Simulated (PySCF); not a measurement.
## Static response to an electric field

Species: C₃H₁₀FNSi.
SMILES with atom numbers: `[NH2:1][CH2:2][CH2:3][CH2:4][SiH2:5][F:6]` (hydrogens: H7, H8 on N1; H9, H10 on C2; H11, H12 on C3; H13, H14 on C4; H15, H16 on Si5)

Structure used (GFN2-xTB, normal-mode sample at 300 K), in Å, numbered top down from 1:
```
atom  x, y, z in Å
N1     2.1625    0.1103    0.7582
C2     1.6426    0.2558   -0.6349
C3     0.1127    0.6020   -0.5062
C4    -0.5449   -0.5309    0.3173
Si5   -2.4864   -0.3812    0.3201
F6    -3.1076   -1.6496    1.1052
H7     3.2605    0.0767    0.7046
H8     1.8104    0.9658    1.2255
H9     2.1770    1.0712   -1.1167
H10    1.6774   -0.6941   -1.2812
H11   -0.2980    0.7145   -1.5059
H12    0.0733    1.5397    0.1528
H13   -0.2435   -1.5509   -0.0737
H14   -0.0168   -0.5468    1.3038
H15   -3.2562    0.7830    1.0362
H16   -3.0137   -0.5331   -1.0397
```

Level: CAM-B3LYP/def2-SVPD (PySCF), static field, nuclei fixed, core orbitals frozen in the response. The polarisability tensor in these axes (au):

```
x   91.44  1.05 -1.56
y    1.05 67.50  0.86
z   -1.56  0.86 68.97
```

Task: Diagonalise the tensor; give its mean and Δα, where Δα² is half the sum of the squared differences of the eigenvalues.

Result: Principal values 67.00, 69.33 and 91.59 au; mean 75.97 au = 11.26 Å³ = 12.53 × 10⁻⁴⁰ C²·m²/J; Δα = 23.51 au (31 % of the mean).

Task: What is the dipole moment, and where does it point?

Result: (2.56, 2.33, -1.44) D, 3.75 D in size, pointing from the negative to the positive side. Measured along this direction, the outermost atoms are F6 at the negative end and H9 at the positive end.

Task: Find the Langevin capture rate constant for NO+ (29.998 u) meeting this molecule (107.057 u), k = 2.342 × 10⁻⁹ cm³/s × √(α in Å³ / reduced mass in u).

Result: The reduced mass is 23.43 u, so k = 1.62 × 10⁻⁹ cm³/s. The formula leaves out the permanent dipole, which adds to the capture rate.

Task: In TDDFT the mean static polarisability is Σ f/ω² over all singlet excitations (ω in hartree). How much of it do the 5 lowest give? Their energies (eV) and oscillator strengths: 6.24, 0.0132; 7.31, 0.0044; 7.43, 0.0069; 7.50, 0.0116; 7.63, 0.0198.

Result: They add up to 0.81 au, 1.1 % of the 75.97 au; the largest single term is 0.25 au, from the state at 7.63 eV. Terms in order: 0.25, 0.06, 0.09, 0.15, 0.25 au. Higher excitations give the rest. The strengths listed sum to 0.056.

Task: Molar refractivity from α?

Result: Lorentz–Lorenz: R = (4π/3)N_A α = 2.5225 cm³/(mol·Å³) × 11.26 Å³ = 28.4 cm³/mol, in the limit of long wavelengths.

Task: Directions of the eigenvectors, and the extent of the frame along each?

Result: Largest value along (1.00, 0.04, -0.07), where the nuclei span 6.49 Å; middle along (0.04, 0.45, 0.89), 2.99 Å; least along (-0.07, 0.89, -0.44), 3.08 Å. 

Task: Refractivity n − 1 of an ideal gas of it at 273.15 K and 1 atm, from the electronic α?

Result: N = p/kT = 2.6868 × 10¹⁹ cm⁻³, so n − 1 = 2π × N × 11.26 × 10⁻²⁴ cm³ = 1900 × 10⁻⁶ at long wavelengths.

This is a thermally displaced structure (GFN2-xTB, normal-mode sample at 300 K), isolated molecule.

The TDDFT CAM-B3LYP/def2-SVPD run behind this (16 atoms in its input) took 70 s (wall time) on one thread of Arm Neoverse N1, with a peak memory of 0.96 GiB. The host was shared with other jobs.
